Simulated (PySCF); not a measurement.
All values below come from TPSSh-D3(BJ)/def2-TZVP // PBE-D3(BJ)/def2-SVP run with PySCF. Isolated molecules, 0 K electronic values unless said otherwise. One relaxed conformer stands for a flexible species; it need not be the lowest. 

Reference species: [Hf(NH2)2(N(CH3)2)2] (neutral, multiplicity 1).

The mean distance from the central atom to its bonded neighbours is 2.367 Å and the HOMO comes out as -5.24 eV. The coordination number comes out as 6.

Changed species: [Hf(NH2)(N(CH3)2)3] (3 of 4 NH2 replaced by N(CH3)2; the reference has 2 of 4 NH2 replaced by N(CH3)2).

Give the shifts of the mean distance from the central atom to its bonded neighbours, HOMO and coordination number.

the mean distance from the central atom to its bonded neighbours goes up by 0.100 Å, to 2.467 Å; the HOMO rises by 0.07 eV, to -5.17 eV; the coordination number increases by 1, to 7.
